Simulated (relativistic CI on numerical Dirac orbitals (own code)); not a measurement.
Inner-shell lines of Lu LVI

Calculated at this level of theory: Dirac-Coulomb-Breit CI, separate exchange-only KLI orbitals for each configuration, a model potential for QED, unscaled Slater integrals (own radial code, finite nucleus).

Configurations in the expansion (outside the closed core 2s2 2p6): 1s²3s²3p⁴, 1s3s²3p⁵, 1s3s²3p⁴4p, 1s3s3p⁵4p, 1s3s3p⁶, 1s²3s3p⁵. Levels of other configurations are missing.

The table holds the strongest lines. The upper levels have an inner-shell vacancy. Auger decay, open to those above the ionisation limit, is not computed, and radiative decays to configurations outside the model are missing too. Absolute energies can be off by a few tenths of a per cent, so close lines can change order. LS names give the leading component, which can be well under half, for lower levels too. Brackets number the levels in order of energy.

| E (eV) | Upper | Lower | A (s⁻¹) | gA (s⁻¹) |
| --- | --- | --- | --- | --- |
| 61705.9 | 1s3s²3p⁵ ³P°2 [10] | 1s²3s²3p⁴ ¹D2 [4] | 1.46e+15 | 7.30e+15 |
| 61715.6 | 1s3s²3p⁵ ³P°2 [10] | 1s²3s²3p⁴ ³P1 [3] | 1.57e+15 | 7.83e+15 |
| 61716.9 | 1s3s²3p⁵ ¹P°1 [11] | 1s²3s²3p⁴ ¹D2 [4] | 2.70e+15 | 8.09e+15 |
| 61980.4 | 1s3s3p⁶ ³S1 [14] | 1s²3s3p⁵ ¹P°1 [6] | 1.31e+15 | 3.92e+15 |
| 61991.7 | 1s3s²3p⁵ ¹P°1 [11] | 1s²3s²3p⁴ ¹S0 [2] | 2.07e+15 | 6.22e+15 |
| 62000.8 | 1s3s²3p⁵ ³P°2 [10] | 1s²3s²3p⁴ ³P2 [1] | 3.21e+15 | 1.61e+16 |
| 62011.0 | 1s3s3p⁶ ¹S0 [15] | 1s²3s3p⁵ ¹P°1 [6] | 5.14e+15 | 5.14e+15 |
| 62011.8 | 1s3s²3p⁵ ¹P°1 [11] | 1s²3s²3p⁴ ³P2 [1] | 5.01e+15 | 1.50e+16 |
| 62012.0 | 1s3s²3p⁵ ³P°1 [12] | 1s²3s²3p⁴ ¹D2 [4] | 5.29e+15 | 1.59e+16 |
| 62014.0 | 1s3s3p⁶ ³S1 [14] | 1s²3s3p⁵ ³P°2 [5] | 5.15e+15 | 1.55e+16 |
| 62021.7 | 1s3s²3p⁵ ³P°1 [12] | 1s²3s²3p⁴ ³P1 [3] | 1.02e+15 | 3.05e+15 |
| 62028.3 | 1s3s²3p⁵ ³P°0 [13] | 1s²3s²3p⁴ ³P1 [3] | 6.22e+15 | 6.22e+15 |
| 64390.0 | 1s3s3p⁵4p ³D3 [54] | 1s²3s3p⁵ ³P°2 [5] | 7.29e+14 | 5.10e+15 |
| 64397.9 | 1s3s²3p⁴4p ³D°3 [17] | 1s²3s²3p⁴ ³P2 [1] | 7.11e+14 | 4.97e+15 |
| 64408.9 | 1s3s3p⁵4p ³D2 [60] | 1s²3s3p⁵ ¹P°1 [6] | 5.56e+14 | 2.78e+15 |
| 64412.8 | 1s3s²3p⁴4p ³D°3 [35] | 1s²3s²3p⁴ ¹D2 [4] | 7.30e+14 | 5.11e+15 |
| 64430.0 | 1s3s²3p⁴4p ³P°2 [38] | 1s²3s²3p⁴ ¹D2 [4] | 5.93e+14 | 2.97e+15 |
| 64509.3 | 1s3s3p⁵4p ³P2 [63] | 1s²3s3p⁵ ³P°2 [5] | 9.34e+14 | 4.67e+15 |
| 64510.3 | 1s3s3p⁵4p ⁵P3 [64] | 1s²3s3p⁵ ³P°2 [5] | 6.42e+14 | 4.49e+15 |
| 64513.9 | 1s3s²3p⁴4p ³D°3 [23] | 1s²3s²3p⁴ ³P2 [1] | 4.38e+14 | 3.06e+15 |
| 64517.8 | 1s3s²3p⁴4p ³S°1 [24] | 1s²3s²3p⁴ ³P2 [1] | 9.99e+14 | 3.00e+15 |
| 64518.5 | 1s3s3p⁵4p ³P1 [65] | 1s²3s3p⁵ ³P°2 [5] | 1.48e+15 | 4.44e+15 |
| 64519.8 | 1s3s3p⁵4p ³D2 [70] | 1s²3s3p⁵ ¹P°1 [6] | 7.35e+14 | 3.67e+15 |
| 64526.3 | 1s3s²3p⁴4p ³P°2 [25] | 1s²3s²3p⁴ ³P2 [1] | 1.49e+15 | 7.47e+15 |
| 64528.4 | 1s3s²3p⁴4p ¹P°1 [31] | 1s²3s²3p⁴ ¹S0 [2] | 1.02e+15 | 3.07e+15 |
| 64528.5 | 1s3s3p⁵4p ³D3 [66] | 1s²3s3p⁵ ³P°2 [5] | 7.51e+14 | 5.26e+15 |
| 64529.6 | 1s3s²3p⁴4p ³D°3 [27] | 1s²3s²3p⁴ ³P2 [1] | 1.16e+15 | 8.10e+15 |
| 64530.0 | 1s3s3p⁵4p ³P2 [75] | 1s²3s3p⁵ ¹P°1 [6] | 6.83e+14 | 3.42e+15 |
| 64532.0 | 1s3s3p⁵4p ³P2 [67] | 1s²3s3p⁵ ³P°2 [5] | 6.01e+14 | 3.01e+15 |
| 64534.9 | 1s3s²3p⁴4p ³D°3 [48] | 1s²3s²3p⁴ ¹D2 [4] | 5.07e+14 | 3.55e+15 |
| 64536.2 | 1s3s²3p⁴4p ³D°2 [41] | 1s²3s²3p⁴ ³P1 [3] | 5.56e+14 | 2.78e+15 |
| 64541.0 | 1s3s²3p⁴4p ³P°2 [45] | 1s²3s²3p⁴ ³P1 [3] | 7.70e+14 | 3.85e+15 |
| 64543.5 | 1s3s²3p⁴4p ³D°1 [47] | 1s²3s²3p⁴ ³P1 [3] | 1.04e+15 | 3.11e+15 |
| 64545.8 | 1s3s²3p⁴4p ³F°3 [50] | 1s²3s²3p⁴ ¹D2 [4] | 1.05e+15 | 7.38e+15 |
| 64549.4 | 1s3s²3p⁴4p ³D°2 [51] | 1s²3s²3p⁴ ¹D2 [4] | 7.88e+14 | 3.94e+15 |

Run time: the calculation behind this took 0.22 s of wall time on one thread (processor not recorded).
